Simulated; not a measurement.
`O=C(O)[CH2][GaH2]` + HCl → `[Cl][GaH2]` + `CC(=O)O`  (ligand exchange at a Ga–C bond)

Computed with an electronic-structure code on PBE0-D4/def2-TZVP structures; ΔE is electronic, products minus reactants. CBS: MP2 limit from def2 TZ/QZ plus the TZ coupled-cluster correction, frozen cores. This one scheme is used for every species. DFT in def2-TZVPP. B3LYP here is the variant with VWN-RPA as its local correlation; programs differ in this. For Ga outer-core shells are correlated without core-valence functions, which leaves a few kJ/mol of doubt a bond. Scalar relativity is left out up to krypton. One conformer a species, not always the lowest. Close contacts that the SMILES don't draw, and that count in the energies: Ga···O 2.50 Å in `O=C(O)[CH2][GaH2]`.

```json
{"level": "r2SCAN-D4", "ΔE (kcal/mol)": "-31.8"}
{"level": "r2SCANh-D4", "ΔE (kcal/mol)": "-32.2"}
{"level": "ωB97X-V", "ΔE (kcal/mol)": "-32.2"}
{"level": "B3LYP", "ΔE (kcal/mol)": "-34.3"}
{"level": "r2SCAN0", "ΔE (kcal/mol)": "-33.1"}
{"level": "CAM-B3LYP", "ΔE (kcal/mol)": "-33.6"}
{"level": "MP2/def2-SVP", "ΔE (kcal/mol)": "-31.9"}
{"level": "CCSD/def2-SVP", "ΔE (kcal/mol)": "-32.9"}
```

(1) What does CCSD(T)/CBS give? (An estimate is asked.)

Largest T1 diagnostic among the species: 0.015.

## Answers

(1) The calculation gave: -30.4 kcal/mol. The listed levels differ from it by -1.4, -1.8, -1.8, -3.9, -2.7, -3.2, -1.5, -2.5 kcal/mol.

At CCSD(T), def2-SVP lies −1.7 kcal/mol from the extrapolated value and def2-TZVPP +0.3 kcal/mol. From PBE to PBE0 (25 % exact exchange), in def2-TZVPP and without D4, ΔE moves by −1.2 kcal/mol. The D4 term adds +1.9 kcal/mol with B3LYP and +1.0 kcal/mol with PBE0; it sums over pairs of atoms, weighted by their polarisabilities, and B3LYP, whose exchange is more repulsive, gets the larger term.

CCSD(T)/CBS has its own doubt, a few kJ/mol and more with outer-core shells, so smaller differences from it don't rank the levels.

Wall-clock times of runs on species here (2 to 10 atoms): CCSD(T)/def2-SVP single point (4 runs), 0.1 to 10 s each; PBE0-D4/def2-TZVPP single point (4 runs), 0.2 to 3.5 s each; r2SCANh-D4/def2-TZVPP single point (4 runs), 0.6 to 6.5 s each; wB97X-V/def2-TZVPP single point (4 runs), 0.6 to 9 s each; PBE0-D4/def2-TZVP relaxation (4 runs), 0.65 to 51 s each; PBE0-D4/def2-TZVP vibrational analysis (4 runs), 1.5 s to 2.9 min each. They ran on 2 to 4 threads of Arm Neoverse V2 (where recorded). Some hosts were shared with other jobs. The program was a development build.
